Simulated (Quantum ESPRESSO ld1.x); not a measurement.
All-electron atom: Md I in [Rn] 5f13 7s1 7p1 (not the ground configuration). Method: Dirac Kohn-Sham, PBEsol, spin-unpolarised, spherical densities, point nucleus; open shells fill j = l - 1/2 first; computed with ld1.x of Quantum ESPRESSO 7.5.

X-ray form factor f0, the Fourier transform of the density (f0(0) = 101):

sin(theta)/lambda (1/angstrom)  f0 (electrons)
0.05                                    99.366
0.1                                     95.725
0.15                                    91.362
0.2                                     86.631
0.25                                    81.755
0.3                                     76.971
0.4                                     68.301
0.5                                     61.118
0.6                                     55.246
0.8                                     46.275
1                                       39.703
1.25                                    33.456
1.5                                     28.431
2                                       20.772

Cost: the run behind this needed 2.3 s of wall time on one thread (processor not recorded).
